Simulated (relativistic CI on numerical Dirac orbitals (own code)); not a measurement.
# Energy levels of Cn CIII

Computed by Dirac-Coulomb-Breit CI, KLI orbitals optimised for each configuration, model QED (radiative potential, 1s self-energy scaled to tabulated hydrogen-like ionisation energies up to Z = 110 and extrapolated), unscaled Slater integrals (own radial code, finite nucleus).

CI space (outside the closed core 1s2): 2s2 2p6, 2s2 2p5 3s, 2s2 2p5 3p, 2s2 2p5 3d, 2s 2p6 3s, 2s2 2p5 4s, 2s 2p6 3p, 2s2 2p5 4p, 2s2 2p4 3s2, 2s2 2p5 4d, 2s2 2p5 4f, 2s 2p6 3d, 2s2 2p4 3s 3p, 2s2 2p4 3s 3d, 2s2 2p4 3p2, 2s2 2p4 3p 3d. Levels of other configurations are missing.

```csv
No.,Configuration,Term,J,E (eV),%,Landé g,Lifetime (s)
1,2s2 2p6,1S,0,0.0,100,,
2,2s2 2p5 3s,3P°,2,18229.3,100,1.423,4.88e-12
3,2s2 2p5 3s,1P°,1,18246.4,67,1.074,7.11e-16
4,2s2 2p5 3p,3D,2,18511.3,50,1.089,1.01e-13
5,2s2 2p5 3p,3P,1,18514.1,50,1.412,3.21e-13
6,2s2 2p5 3p,3D,3,21629.0,100,1.273,6.86e-15
7,2s2 2p5 3p,1P,1,21631.7,56,1.270,6.90e-15
8,2s2 2p5 3p,3P,2,21655.2,67,1.273,6.23e-15
9,2s2 2p5 3p,1S,0,21762.9,66,,6.12e-15
10,2s2 2p5 3d,3P°,0,21902.5,100,,9.27e-15
11,2s2 2p5 3d,3F°,3,21906.9,53,1.006,9.22e-15
12,2s2 2p5 3d,3P°,1,21915.3,57,1.034,7.28e-16
13,2s2 2p5 3d,3D°,2,21928.0,54,1.008,9.05e-15
14,2s2 2p5 3d,3F°,4,22478.2,100,1.197,4.13e-13
15,2s2 2p5 3d,1D°,2,22494.2,47,1.171,1.51e-13
16,2s2 2p5 3d,3D°,3,22510.0,71,1.190,3.96e-13
17,2s2 2p5 3d,1P°,1,22552.4,61,1.078,6.35e-17
18,2s2 2p5 4s,3P°,2,27902.3,100,1.429,1.52e-15
19,2s2 2p5 4s,1P°,1,27907.9,67,1.067,8.64e-16
20,2s2 2p5 4p,3D,2,28014.2,50,1.095,1.25e-15
21,2s2 2p5 4p,3P,1,28015.5,50,1.404,1.25e-15
22,2s2 2p5 3s,3P°,0,29243.0,100,,8.38e-14
23,2s2 2p5 3s,3P°,1,29243.7,67,1.236,2.55e-15
24,2s2 2p5 4p,3D,3,29285.5,100,1.281,5.20e-15
25,2s2 2p5 4p,1P,1,29286.2,56,1.278,4.76e-15
26,2s2 2p5 4p,3P,2,29295.5,67,1.281,5.06e-15
27,2s2 2p5 4p,1S,0,29320.7,65,,5.81e-15
28,2s2 2p5 4d,3P°,0,29389.1,100,,1.60e-15
29,2s2 2p5 4d,3F°,3,29390.4,53,1.014,1.64e-15
30,2s2 2p5 4d,3P°,1,29393.6,56,1.038,9.62e-16
31,2s2 2p5 4d,3D°,2,29398.2,54,1.016,1.65e-15
32,2s2 2p5 3p,3D,1,29499.8,74,0.569,7.95e-14
33,2s2 2p5 3p,3P,0,29633.3,63,,4.56e-14
34,2s2 2p5 4d,3F°,4,29637.6,100,1.207,1.28e-15
35,2s2 2p5 4d,1D°,2,29643.7,47,1.185,1.28e-15
36,2s2 2p5 4d,3D°,3,29649.6,71,1.201,1.28e-15
37,2s2 2p5 4d,1P°,1,29665.0,61,1.108,1.64e-16
38,2s2 2p5 4f,3G,4,29687.3,53,0.991,5.87e-16
39,2s2 2p5 4f,3D,1,29689.1,100,0.531,5.91e-16
40,2s2 2p5 4f,3F,2,29692.5,50,0.877,5.84e-16
41,2s2 2p5 4f,3F,3,29694.1,50,0.958,5.88e-16
42,2s2 2p5 4f,3G,5,29798.5,100,1.162,6.33e-16
43,2s2 2p5 4f,1D,2,29802.6,58,1.059,5.99e-16
44,2s2 2p5 4f,1F,3,29803.6,43,1.124,6.35e-16
45,2s2 2p5 4f,3F,4,29805.0,72,1.150,6.34e-16
```

Energies count from the lowest computed level; ° marks odd parity; lifetimes are radiative, by E1, M1, E2, M2 decay to levels of this space only.

The mean weight of the leading LS term, summed over parents, in these 45 levels is 69 %, and that of the leading jj configuration (from the same eigenvectors) 100 %, so jj coupling describes them better and the LS labels are nominal.

At this charge energies of transitions that change n are usually good to better than 1 %, and those within a shell (Δn = 0) to a few per cent.

LS names give the leading component of a level, which can be under half, so a name can repeat, a term be missing and a line seem to break the LS rules.

The calculation behind this took 0.97 s of wall time on one thread (processor not recorded).
